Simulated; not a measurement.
# Ligand exchange: SiH(CH3)(OH)2 + B(SiH3)3 → SiH(OH)2(SiH3) + B(CH3)(SiH3)2

Species: SiH(CH3)(OH)2, singlet; B(SiH3)3, singlet; SiH(OH)2(SiH3), singlet; B(CH3)(SiH3)2, singlet. The partners trade CH3 for SiH3: Si–CH3 and B–SiH3 bonds give way to Si–SiH3 and B–CH3.

Shapes, held fixed at every level: PBE0-D4/def2-TZVP. Flexible molecules stand in one conformer, not always the lowest. Programs: an electronic-structure code. The zero-point and thermal change to 298 K, harmonic and unscaled (PBE0-D4/def2-TZVP), is -0.5 kJ/mol.

```tsv
level	kind	ΔH(298 K) (kJ/mol)	less CCSD(T)/CBS estimate	core time (sum over the molecules)
BHLYP-D4/def2-TZVPP	global hybrid	+11.9	-1.7	33 s
wB97M-V/def2-TZVPP	range-separated hybrid	+12.9	-0.7	1.9 min
wB97X-V/def2-TZVPP	range-separated hybrid	+9.0	-4.6	84 s
B2PLYP/def2-TZVPP	double hybrid	+9.6	-4.0	59 s
CCSD/def2-SVP	coupled cluster or CI	+10.1	-3.5	–
CCSD(T)/def2-TZVPP	coupled cluster or CI	+13.5	-0.1	10 min
CCSD/def2-TZVPP	coupled cluster or CI	+13.8	+0.2	–
CCSD(T)/CBS estimate	coupled cluster or CI	+13.6	0.0	14 min
```

The highest level, CCSD(T)/CBS estimate, gives ΔH(298 K) = +13.6 kJ/mol; the levels span +9.0 to +13.8. The column of differences is taken from that level and isn't an error. No measured value is set beside it here. The CBS estimate extrapolates MP2 from def2-TZVPP and def2-QZVPP and adds CCSD(T) − MP2 in the triple-zeta set, cores frozen. Core time is wall time times threads, on shared x86 and Arm servers, and rough.

Run times: 28 of the runs behind this (inputs of 10 to 13 atoms) needed 2 s to 2.3 min of wall time each (median 5.8 s), on 2 to 4 threads of AMD EPYC 7R13 or Arm Neoverse V2 (where recorded), plus one NVIDIA H100 GPU for 8 of the runs. Some hosts and some GPUs were shared, so the times are rough. The program was a development build.
